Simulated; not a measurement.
`CB(Cl)Br` at its PBE0-D4/def2-TZVP geometry, where that method's forces vanish. Charge 0, multiplicity 1.

```xyz
7

C     0.4772    0.5277   -0.2910
B    -0.4490   -0.5924    0.2501
Cl   -0.2577   -2.2646   -0.2097
Br   -1.8617   -0.1613    1.4739
H     1.2235    0.1639   -0.9971
H    -0.1206    1.3091   -0.7708
H     0.9883    1.0175    0.5447
```

Question: What forces (eV/Å) does PBE-D4/def2-TZVPP give on these atoms? (An estimate is asked.)

Answer: the program gave:
```
C1  -0.045 -0.083  0.018
B2   0.032  0.056 -0.017
Cl3  0.035 -0.253 -0.074
Br4 -0.181  0.059  0.157
H5   0.152 -0.058 -0.140
H6  -0.097  0.166 -0.092
H7   0.105  0.113  0.147
```

Wall times of runs on this molecule (7 atoms): PBE-D4/def2-TZVPP single point, 4.1 s; PBE0-D4/def2-TZVP vibrational analysis, 3.1 min. They ran on 2 threads (processor not recorded). The program was a development build.
